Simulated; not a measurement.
Computed with an electronic-structure code on PBE0-D4/def2-TZVP structures; ΔE is electronic, products minus reactants. CBS: MP2 limit from def2 TZ/QZ plus the TZ coupled-cluster correction, frozen cores. This one scheme is used for every species. Functionals use def2-TZVPP. B3LYP here is the variant with VWN-RPA as its local correlation; programs differ in this. One conformer a species, not always the lowest.

`NB(F)Cl` + CH₃OH → `NB(Cl)CO` + H–F  (formal exchange of groups at a B–F bond)

```json
{"level": "B2PLYP", "ΔE (kcal/mol)": "31.6"}
{"level": "PBE", "ΔE (kcal/mol)": "29.6"}
{"level": "PBE0", "ΔE (kcal/mol)": "30.1"}
{"level": "B3LYP", "ΔE (kcal/mol)": "32.8"}
{"level": "HF/def2-TZVPP", "ΔE (kcal/mol)": "36.5"}
{"level": "MP2/def2-TZVPP", "ΔE (kcal/mol)": "28.9"}
{"level": "MP2/def2-QZVPP", "ΔE (kcal/mol)": "28.3"}
{"level": "CCSD/CBS(def2)", "ΔE (kcal/mol)": "29.3"}
```

Q: What does CCSD(T)/CBS give? (Estimate.)

A: the program gave: +28.5 kcal/mol. The listed levels differ from it by 3.1, 1.1, 1.6, 4.3, 8.0, 0.4, -0.2, 0.8 kcal/mol.

Largest T1 diagnostic among the species: 0.011.

In def2-TZVPP, CCSD(T) changes the Hartree–Fock value by −7.0 kcal/mol (the triples alone add −0.9 kcal/mol) and MP2 changes it by −7.6 kcal/mol. The D4 term adds −2.0 kcal/mol with B3LYP and −1.1 kcal/mol with PBE0; it sums over pairs of atoms, weighted by their polarisabilities, and B3LYP, whose exchange is more repulsive, gets the larger term.

CCSD(T)/CBS has its own doubt, a few kJ/mol and more with outer-core shells, so smaller differences from it don't rank the levels.

Wall times of runs on species here (2 to 10 atoms): PBE0-D4/def2-TZVPP single point (4 runs), 0.15 to 3.3 s each on 2 threads; PBE0-D4/def2-TZVP relaxation (4 runs), 0.76 to 26 s each on 2 threads, plus one NVIDIA H100 GPU for one of the runs; MP2/def2-QZVPP single point, 21 s on 2 threads; PBE0-D4/def2-TZVP vibrational analysis (3 runs), 1.2 to 89 s each on 2 threads. The processor was AMD EPYC 7R13 (where recorded). Some hosts and some GPUs were shared, and the program was a development build.
